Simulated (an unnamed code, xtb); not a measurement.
Stretching the C2–H6 bond in CH6Ge (SMILES [CH3][GeH3]) (multiplicity 1 held, fragments rigid). Energies count from the point at 1.090 Å.
Geometry at that point (charge 0, multiplicity 1):
```xyz
8

Ge    -0.38835     0.04641    -0.00853
C      1.56306    -0.18679     0.03432
H     -1.01361    -0.86596    -1.08095
H     -0.74620     1.50810    -0.33843
H     -1.00100    -0.31222     1.35876
H      1.81333    -1.22118     0.26780
H      2.00263     0.45946     0.79344
H      1.99370     0.06746    -0.93368
```

| level | energy at R = 3.487 Å (kcal/mol) | cost |
|---|---|---|
| GFN2-xTB | 128.10 | - |
| R-HF/cc-pVDZ | 187.65 | - |
| U-HF/cc-pVDZ | 89.05 | - |
| R-MP2/cc-pVDZ | 147.62 | - |
| U-MP2/cc-pVDZ | 111.01 | - |
| R-SCS-MP2/cc-pVDZ | 140.09 | - |
| U-CCSD/cc-pVDZ | 110.69 | - |
| U-CCSD(T)/cc-pVDZ | 111.31 | - |
| R-CCSDT/cc-pVDZ | 111.35 | - |
| CASSCF(2,2)/cc-pVDZ | 100.10 | - |
| SC-NEVPT2 on CASSCF(2,2)/cc-pVDZ | 109.88 | ×1 |
| FIC-NEVPT4(SD) on CASSCF(2,2)/cc-pVDZ | 110.33 | ×1 |
| FIC-MRCISD on CASSCF(2,2)/cc-pVDZ | 109.38 | - |
| FIC-MRCISD+Q on CASSCF(2,2)/cc-pVDZ | 110.45 | ×1 |

The rows run from 89.05 (U-HF/cc-pVDZ) to 187.65 kcal/mol (R-HF/cc-pVDZ). In cc-pVDZ the value moves U-HF 89.05, U-MP2 111.01, U-CCSD 110.69, U-CCSD(T) 111.31, a shift of 22.26 from U-HF to U-CCSD(T).

R- and RO- levels are restricted; in cc, def2 and unpolarised 6-31G sets they are followed outwards from rest. U- levels take the lowest unrestricted solution at each point, which mixes spins at long bonds. Active spaces are followed from a long bond inwards. Levels need not reach the same state.

Frozen-core correlation. Filled d and f shells under p-block atoms count as core.

Doubts at one or more of the structures used: a restricted determinant that unrestricted orbitals would lower (R-HF/cc-pVDZ, R-MP2/cc-pVDZ, R-SCS-MP2/cc-pVDZ, R-CCSDT/cc-pVDZ); a spin-contaminated determinant (U-HF/cc-pVDZ, U-MP2/cc-pVDZ, U-CCSD/cc-pVDZ, U-CCSD(T)/cc-pVDZ); other coupled-cluster roots lie near (R-CCSDT/cc-pVDZ); T1 above 0.05 (R-CCSDT/cc-pVDZ).

The values were computed with the unnamed code (Gaussian orbitals); xtb for the GFN methods.  The GFN methods have no spin term and hold the electronic entropy of 300 K.

Costs are rough ratios of core time to FIC-NEVPT4(SD) on CASSCF(2,2)/cc-pVDZ (about 7 s over the structures, on one shared machine); a dash marks a level with no comparable run of its own.

The unnamed code is a first-principles code.
